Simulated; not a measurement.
Species: C₂H₄OS, charge 0, singlet. C2H4OS (1,3-oxathietane, SMILES C1SCO1).
B3LYP-D3(BJ)/def2-TZVP minimum from the program:
```xyz
8

C      1.0612    -0.4314     0.1769
O     -0.0397    -0.9624     0.9117
C     -1.0853    -0.1533     0.3770
S      0.0326     0.7900    -0.7484
H      1.8042     0.0306     0.8294
H      1.5265    -1.1827    -0.4635
H     -1.8337    -0.7474    -0.1503
H     -1.5560     0.4660     1.1425
```

Atomisation energy term by term, kcal/mol (programs: the program). Radicals and triplets start from unrestricted determinants; spin-orbit coupling is neglected. Cores are frozen in correlated methods. Rows without X2C or -DK are non-relativistic. CBS(X,Y): correlation extrapolated as X^-3, Hartree-Fock from the larger set. A bracket is a step between two methods taken in the basis named. '+ core + X2C': CCSD(T) terms for core correlation (cc-pwCVTZ, 1s frozen past Ne) and scalar relativity (cc-pVTZ-DK). For partners of very few electrons the exact lower level stands in for a higher one.

```csv
term,basis,kcal/mol
Hartree-Fock,cc-pV(Q+d)Z,487.58
CCSD correlation,"CBS(cc-pV(T+d)Z,cc-pV(Q+d)Z)",206.69
(T),"CBS(cc-pV(T+d)Z,cc-pV(Q+d)Z)",15.86
CCSDT(Q) - CCSD(T),cc-pV(D+d)Z,0.73
core correlation,cc-pwCVTZ,2.68
scalar relativity,"X2C, cc-pVTZ-DK",-0.93
minus zero-point energy,"B3LYP-D3(BJ)/def2-TZVP, harmonic",-37.54
sum: D0,,675.1
```
